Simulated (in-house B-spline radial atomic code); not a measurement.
Successive ionisation energies of actinium; each step leads to the configuration of the next row (after the last: [Ar] 3d9). Dirac energy differences include first-order Breit, QED and recoil terms. NIST's values go from ground level to ground level; the uncertainty of those that are theory runs from under 0.1 % in few-electron ions to several per cent in heavy many-electron ones. Computed with a radial B-spline atomic code at the basis-set limit: Dirac-Hartree-Fock, average of the configuration, finite nuclei.

| ion | configuration | ionisation energy (eV) | tabulated value (eV) | computed minus tabulated (eV) | highest orbital | largest mean radius (bohr) |
| --- | --- | --- | --- | --- | --- | --- |
| Ac48+ | [Kr] 4d5 | 2661.3 | 2639 | 22 | 4d5/2 | 0.33315 |
| Ac49+ | [Kr] 4d4 | 2732.3 | 2762 | -30 | 4d5/2 | 0.33166 |
| Ac50+ | [Kr] 4d3 | ? | ? | ? | ? | ? |
| Ac51+ | [Kr] 4d2 | 2876.0 | 2908 | -32 | 4d5/2 | 0.32871 |
| Ac52+ | [Kr] 4d1 | 2948.8 | 2980 | -31 | 4d5/2 | 0.32725 |
| Ac53+ | [Ar] 3d10 4s2 4p6 | 3349.0 | 3264 | 85 | 4p3/2 | 0.32581 |
| Ac54+ | [Ar] 3d10 4s2 4p5 | 3421.4 | 3334 | 87 | 4p3/2 | 0.32416 |
| Ac55+ | [Ar] 3d10 4s2 4p4 | ? | ? | ? | ? | ? |
| Ac56+ | [Ar] 3d10 4s2 4p3 | 3567.6 | 3479 | 89 | 4p3/2 | 0.32128 |
| Ac57+ | [Ar] 3d10 4s2 4p2 | 3641.5 | 3811 | -170 | 4p3/2 | 0.31987 |
| Ac58+ | [Ar] 3d10 4s2 4p1 | 3715.8 | 3893 | -177 | 4p3/2 | 0.31847 |
| Ac59+ | [Ar] 3d10 4s2 | ? | ? | ? | ? | ? |
| Ac60+ | [Ar] 3d10 4s1 | 4174.2 | 4175 | -1 | 4s1/2 | 0.29888 |
| Ac61+ | [Ar] 3d10 | 6831.7 | 6767 | 65 | 3d5/2 | 0.15818 |

(1) Fill in the row of Ac50+.

(2) Fill in the row of Ac55+.

(3) Fill in the row of Ac59+.

(4) Where is the largest jump?

Where a p, d or f electron is removed, the computed value is a mean over both j, so it misses the tabulated one by a part of the spin-orbit splitting; averaging over terms and missing correlation add to the gap, relatively most at low charge.

Answers

(1) ionisation energy (eV): 2803.8; tabulated value (eV): 2833; computed minus tabulated (eV): -29; highest orbital: 4d5/2; largest mean radius (bohr): 0.33018.

(2) ionisation energy (eV): 3494.3; tabulated value (eV): 3409; computed minus tabulated (eV): 85; highest orbital: 4p3/2; largest mean radius (bohr): 0.32272.

(3) ionisation energy (eV): 4093.5; tabulated value (eV): 4093; computed minus tabulated (eV): 0; highest orbital: 4s1/2; largest mean radius (bohr): 0.30015.

(4) From Ac60+ to Ac61+, by a factor of 1.64 (4174.2 to 6831.7 eV); the highest orbital goes from 4s1/2 to 3d5/2.

Timing: 15 timed runs behind this needed 0.35 to 1.1 s of wall time each (median 0.58 s), on one thread (processor not recorded).
